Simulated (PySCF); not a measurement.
# Unknowns

Computational details: geometry from GFN2-xTB, GIAO PBE0/pcSseg-1 shieldings, in PySCF 2.14 (no solvent, relativity neglected, averaged over atoms made equivalent by symmetry, fast rotation or ring inversion, one conformer).

Chemical shifts δ = σref − σ; TMS for 1H and 13C, all at this level. Splittings of carbon signals by F and P are missing where no couplings were computed. Where no couplings were computed, multiplicities follow the n + 1 count of equivalent neighbours, and m marks all less simple cases (inequivalent or close neighbours, rings, F or P nearby). Shifts are as computed. Against solution values, carbons near 30 ppm lie about +3 ppm off and those near 130 ppm about +5 ppm. Of 1211 compounds with measured shifts, 218 miss one by over three times the rms of a fit or turn the order of signals round; such compounds aren't used in these exercises.

(1) C$_{4}$H$_{9}$FO$_{4}$Si. 1H NMR (500 MHz, computed): δ 4.08 (s, 6H), 2.12 (s, 3H). 13C{1H} NMR (computed): δ 174.5, 54.0, 24.2. Give a structure.

(2) C$_{10}$H$_{8}$. 1H NMR (400 MHz, computed): δ 6.02 (m, 1H), 5.94 (m, 1H), 5.31 (m, 1H), 5.22 (d, 1H), 3.37 (m, 1H), 3.12 (m, 1H), 3.08 (m, 1H), 1.64 (s, 1H). 13C{1H} NMR (computed): δ 140.0 (CH), 137.8 (CH), 129.1 (CH), 126.5 (CH), 90.7 (C), 74.6 (CH), 60.2 (CH), 57.4 (CH), 57.2 (CH), 45.3 (C). What is it?

Answers

(1) `F[Si](OC)(OC)OC(C)=O`. The formula gives 1 degree of unsaturation (no ring in the answer). 3 carbon signals for 4 carbons: some carbons are equivalent by symmetry or fast rotation. Carbon types of the structure: 1 × C, 3 × CH3, which accounts for all hydrogens. δC 174.5: carbonyl carbon. δC 54.0: methyl carbon bonded to O; pulled downfield by the heteroatom. δC 24.2: methyl carbon α to a carbonyl; the adjacent C=O deshields it moderately. δH 4.08: hydrogen on a methyl carbon bonded to O; its carbon carries O, which withdraws density.

The data come from this structure; uniqueness wasn't tested.

(2) `InChI=1S/C10H8/c1-2-10-6-5-7-3-4-8(10)9(7)10/h1,3-9H/t7-,8-,9+,10-/m1/s1`. The formula gives 7 degrees of unsaturation (3 rings in the answer). 10 carbon signals for 10 carbons: no two carbons are equivalent. Carbon types of the structure: 2 × C, 8 × CH, which accounts for all hydrogens. δC 140.0, 137.8, 129.1, 126.5: alkene CH; an sp2 carbon of a C=C bond. δC 90.7: alkyne carbon; the triple bond shields along its axis, which puts it between sp3 and sp2 carbons. δC 74.6: terminal alkyne carbon; sp carbons lie upfield of alkene carbons because the cylindrical π system leaves one tensor component strongly shielded. δC 60.2, 57.4, 45.3: three-membered-ring carbon.

This is the structure that produced the data.

Time and hardware: of two timed runs behind this (PBE0/pcSseg-1 NMR shielding; inputs of 18 to 19 atoms), the shorter needed 63 s of wall time and the longer 74 s, on one thread of Arm Neoverse V1 or Intel Xeon at 2.7 GHz. The hosts were shared with other jobs, which can slow a run.
